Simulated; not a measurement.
Problem. The mean radii <r> (bohr) of the occupied orbitals of an atom or ion are listed with their occupations. Calculated with a radial shooting solver on a logarithmic mesh with Libxc functionals: scalar-relativistic Kohn-Sham, PBE, spin-unpolarised, spherical densities, point nucleus.

orbital  occ.      <r>
1s          2  0.01138
2s          2  0.04776
2p          6  0.04634
3s          2   0.1238
3p          6   0.1311
3d         10   0.1200
4s          2   0.2643
4p          6   0.2901
4d         10   0.2987
4f         14   0.2853
5s          2   0.5163
5p          6   0.5746
5d          7   0.6251

Name the element and its charge.

Solution. Z = 103, lawrencium, charge +28: Lr28+ in [Xe] 4f14 5d7. The 1s radius gives Z: for a bare nucleus <r> = (2 gamma + 1)/(2Z) with gamma = sqrt(1 - (Z/c)^2), 0.01126 bohr for Z = 103, and screening makes it slightly larger (0.01138 here). The occupations add up to 75, and the charge is Z minus that.

Run time: the calculation behind this took 0.15 s (wall time) on one thread (processor not recorded).
